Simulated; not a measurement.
The tungsten ion W3+, 71 electrons, occupied as [Xe] 4f14 5d3 (the NIST ground configuration). Calculated with a radial shooting solver on a logarithmic mesh with Libxc functionals: Dirac Kohn-Sham, BLYP, spin-unpolarised, spherical densities, finite nucleus; open shells fill j = l - 1/2 first; Fermi nuclear charge, rms radius 5.3658 fm.

Unscreened Slater integrals over Kohn-Sham orbitals (eV). Large and small components are both included. Empty in this configuration: 5d5/2.

| integral | value |
|---|---|
| F0(5d3/2,5d3/2) | 14.092 |
| F2(5d3/2,5d3/2) | 7.3414 |
| F0(5d3/2,4f7/2) | 18.137 |
| F2(5d3/2,4f7/2) | 4.2998 |
| G3(5d3/2,4f7/2) | 1.4735 |
| G5(5d3/2,4f7/2) | 1.1434 |
| F0(5d3/2,4f5/2) | 18.165 |
| F2(5d3/2,4f5/2) | 4.2357 |
| G1(5d3/2,4f5/2) | 1.6465 |
| G3(5d3/2,4f5/2) | 1.4281 |
| F0(5d3/2,5p3/2) | 16.056 |
| F2(5d3/2,5p3/2) | 7.9546 |
| G1(5d3/2,5p3/2) | 9.6333 |
| G3(5d3/2,5p3/2) | 5.9375 |
| F0(5d3/2,5d5/2) | 13.902 |
| F2(5d3/2,5d5/2) | 7.2404 |
| G2(5d3/2,5d5/2) | 7.2340 |
| G4(5d3/2,5d5/2) | 4.7772 |
| F0(4f7/2,4f7/2) | 41.091 |
| F2(4f7/2,4f7/2) | 19.820 |
| F4(4f7/2,4f7/2) | 12.495 |
| F6(4f7/2,4f7/2) | 9.0061 |
| F0(4f7/2,4f5/2) | 41.402 |
| F2(4f7/2,4f5/2) | 19.975 |
| F4(4f7/2,4f5/2) | 12.594 |
| G2(4f7/2,4f5/2) | 19.898 |
| G4(4f7/2,4f5/2) | 12.548 |
| G6(4f7/2,4f5/2) | 9.0453 |
| F0(4f7/2,5p3/2) | 23.676 |
| F2(4f7/2,5p3/2) | 7.4668 |
| G2(4f7/2,5p3/2) | 3.2554 |
| G4(4f7/2,5p3/2) | 2.6315 |
| F0(4f7/2,5d5/2) | 17.697 |
| F2(4f7/2,5d5/2) | 4.0754 |
| F4(4f7/2,5d5/2) | 1.9112 |
| G1(4f7/2,5d5/2) | 1.5708 |
| G3(4f7/2,5d5/2) | 1.3653 |
| G5(4f7/2,5d5/2) | 1.0628 |
| F0(4f5/2,4f5/2) | 41.720 |
| F2(4f5/2,4f5/2) | 20.137 |
| F4(4f5/2,4f5/2) | 12.698 |
| F0(4f5/2,5p3/2) | 23.734 |
| F2(4f5/2,5p3/2) | 7.3844 |
| G2(4f5/2,5p3/2) | 3.1520 |
| G4(4f5/2,5p3/2) | 2.5608 |
| F0(4f5/2,5d5/2) | 17.724 |
| F2(4f5/2,5d5/2) | 4.0136 |
| F4(4f5/2,5d5/2) | 1.8693 |
| G1(4f5/2,5d5/2) | 1.5043 |
| G3(4f5/2,5d5/2) | 1.3200 |
| G5(4f5/2,5d5/2) | 1.0303 |
| F0(5p3/2,5p3/2) | 19.318 |
| F2(5p3/2,5p3/2) | 10.415 |
| F0(5p3/2,5d5/2) | 15.761 |
| F2(5p3/2,5d5/2) | 7.7056 |
| G1(5p3/2,5d5/2) | 9.1844 |
| G3(5p3/2,5d5/2) | 5.6624 |
| F0(5d5/2,5d5/2) | 13.721 |
| F2(5d5/2,5d5/2) | 7.1523 |
| F4(5d5/2,5d5/2) | 4.7226 |

Time and hardware: the run behind this took 0.2 s (wall time) on one thread (processor not recorded).
